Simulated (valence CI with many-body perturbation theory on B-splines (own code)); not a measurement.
Hyperfine factors and g values of At36+

Computed by relativistic CI+MBPT: three valence electrons over a frozen Dirac-Fock core [Kr] 4d10, a basis of 8 s, 8 p, 9 d, 9 f, 6 g, 3 h, 2 i functions for each j, with the one-electron correlation potential Σ1 (screened to all orders), the two-electron term Σ2, the three-electron term Σ3, Breit, model QED; selected single and double excitations, second order for the rest (own B-spline code, finite nucleus).

The last digits are not significant, and no measured levels were compared; by estimate large intervals hold to a few tenths of a per cent, small ones and those within an open d or f shell to about a per cent. Core correlation moves these levels by up to 7500 cm⁻¹, and in measured spectra 5 to 20 % of such shifts remained as error; rates that hang on mixing are uncertain with them. The list stops below the first excitations out of the core. Only levels of the ground parity were solved; by the run's estimate the other parity begins above the list, which can be wrong where configurations are misplaced.

A/g_I is the dipole constant over the nuclear g factor μ/I (μ in nuclear magnetons, uniformly magnetised nucleus), B/Q the quadrupole constant per barn. Both hold the static response of the core; the bare values leave it out. Large factors of s and p1/2 electrons are usually good to 5 to 10 %; those of open d and f shells near neutrality can be off by tens of per cent, and small factors of p3/2, d and f electrons come from cancelling terms and can be off by a factor of two or in sign, in half-filled shells by more. B is blank for J = 1/2, where it vanishes, and for nearly pure S terms. Energies count from the lowest level.

Levels are named by their leading jj configuration (3d3/2^4 stands for four electrons in 3d with j = 3/2), which in mixed levels can hold well under half, so a name can repeat and another be missing. Letters in brackets count levels of one name in rising energy.

```tsv
Level	E (cm⁻¹)	g	A/g_I (MHz)	A/g_I bare	B/Q (MHz/b)	B/Q bare
(4f5/2^3) J=9/2	0	0.788	8730	8460	1760	1630
(4f5/2^3) J=3/2	48602	0.740	9060	8680	-919	-841
(4f5/2^2 4f7/2) J=11/2 [a]	59534	0.972	6450	6530	3130	2830
(4f5/2^3) J=5/2	76589	0.783	8530	8230	1870	1720
(4f5/2^2 4f7/2) J=9/2 [a]	88196	1.003	6430	6600	-3210	-2940
(4f5/2^2 4f7/2) J=13/2	95872	1.048	5830	6090	6860	6200
(4f5/2^2 4f7/2) J=5/2 [a]	104240	0.944	6450	6450	-6250	-5710
(4f5/2^2 4f7/2) J=3/2 [a]	105610	1.380	2020	2930	-2650	-2470
(4f5/2^2 4f7/2) J=7/2 [a]	106880	1.013	6190	6380	-6660	-6100
(4f5/2^2 4f7/2) J=15/2	120430	1.084	5640	5990	11800	10600
(4f5/2^2 4f7/2) J=7/2 [b]	125410	1.056	5210	5430	3650	3300
(4f5/2^2 4f7/2) J=11/2 [b]	143380	1.076	5360	5660	3760	3320
(4f5/2^2 4f7/2) J=1/2	144110	0.296	17900	17000		
(4f5/2^2 4f7/2) J=3/2 [b]	144930	1.085	5660	6010	1840	1710
(4f5/2^2 4f7/2) J=5/2 [b]	147180	1.142	5020	5490	5400	4950
(4f5/2 4f7/2^2) J=13/2 [a]	148420	0.997	5760	5850	9260	8430
(4f5/2^2 4f7/2) J=9/2 [b]	149120	1.145	4510	4940	3180	2830
(4f5/2 4f7/2^2) J=9/2 [a]	169320	1.075	5420	5720	-3180	-2880
(4f5/2 4f7/2^2) J=15/2	172540	1.058	5300	5540	13400	12100
(4f5/2 4f7/2^2) J=7/2 [a]	172880	1.047	5090	5270	-6190	-5650
(4f5/2 4f7/2^2) J=11/2 [a]	178010	1.056	5090	5300	3200	2860
(4f5/2 4f7/2^2) J=3/2 [a]	183740	1.219	2400	2850	-874	-767
(4f5/2 4f7/2^2) J=5/2 [a]	195990	1.182	3750	4210	-6590	-6010
(4f5/2 4f7/2^2) J=9/2 [b]	204000	1.036	5120	5270	5280	4810
(4f5/2 4f7/2^2) J=11/2 [b]	206410	1.120	4840	5230	1580	1400
(4f5/2 4f7/2^2) J=1/2	209460	0.358	14900	14000		
(4f5/2 4f7/2^2) J=7/2 [b]	210150	1.358	2220	3080	10800	9790
(4f5/2 4f7/2^2) J=13/2 [b]	216430	1.059	5470	5730	8020	7330
(4f5/2 4f7/2^2) J=3/2 [b]	222070	1.013	6020	6180	5570	5040
(4f5/2 4f7/2^2) J=17/2	222280	1.054	5390	5620	21800	19800
(4f5/2 4f7/2^2) J=5/2 [b]	234250	1.007	6630	6840	-268	-211
(4f7/2^3) J=15/2	239740	1.052	4760	4920	12800	11700
(4f7/2^3) J=9/2	243890	1.118	4320	4650	-3290	-2990
(4f5/2^2 4f7/2) J=7/2 [c]	271590	1.074	4180	4350	15400	14100
(4f7/2^3) J=3/2	273060	1.069	4550	4740	-6820	-6180
(4f5/2 4f7/2^2) J=7/2 [c]	273590	1.026	5820	6010	4110	3720
(4f7/2^3) J=11/2	274910	1.096	4490	4760	2630	2410
(4f5/2 4f7/2^2) J=9/2 [c]	278550	1.074	5320	5610	4230	3900
(4f7/2^3) J=5/2	294530	1.125	4890	5290	9960	9010
(4f7/2^3) J=7/2	374470	1.109	4470	4780	8320	7580
```

Timing: a run of the calculation behind this needed 1.8 min on one thread of Arm Neoverse V1. The host was shared, so the time is rough.
